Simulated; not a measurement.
All-electron atom: Bh in [Rn] 5f14 6d5 7s2. Method: non-relativistic Kohn-Sham, PBE, spin-polarised, spherical densities, point nucleus; open shells are filled with parallel spins first (spin-orbit coupling, left out, can overturn this in heavy ions); relativity is left out, which matters for an element this heavy; computed with a radial shooting solver on a logarithmic mesh with Libxc functionals.

Unscreened Slater integrals over Kohn-Sham orbitals (cm^-1). They are taken over the spin-up orbitals.

\begin{tabular}{lr}
integral & value \\ \hline
F0(7s,7s) & 54642 \\
F0(7s,6d) & 65489 \\
G2(7s,6d) & 13531 \\
F0(7s,6p) & 68456 \\
G1(7s,6p) & 4084.4 \\
F0(7s,5f) & 71333 \\
G3(7s,5f) & 1986.7 \\
F0(6d,6d) & 98714 \\
F2(6d,6d) & 51928 \\
F4(6d,6d) & 34467 \\
F0(6d,6p) & 113010 \\
F2(6d,6p) & 56542 \\
G1(6d,6p) & 67004 \\
G3(6d,6p) & 41817 \\
F0(6d,5f) & 125380 \\
F2(6d,5f) & 34422 \\
F4(6d,5f) & 16572 \\
G1(6d,5f) & 11390 \\
G3(6d,5f) & 10178 \\
G5(6d,5f) & 8174.6 \\
F0(6p,6p) & 137120 \\
F2(6p,6p) & 75349 \\
F0(6p,5f) & 164090 \\
F2(6p,5f) & 60444 \\
G2(6p,5f) & 25469 \\
G4(6p,5f) & 20747 \\
F0(5f,5f) & 251050 \\
F2(5f,5f) & 127620 \\
F4(5f,5f) & 84819 \\
F6(5f,5f) & 62918 \\
\end{tabular}

Derived for the open shells (J is the average intra-shell exchange parameter used in DFT+U). 6d: Racah B = F2/49 - 5 F4/441 = 669.0 cm^-1, C = 35 F4/441 = 2736 cm^-1, C/B = 4.09, F4/F2 = 0.664, J = (F2 + F4)/14 = 6171 cm^-1.

The run behind this took 0.45 s of wall time on one thread (processor not recorded).
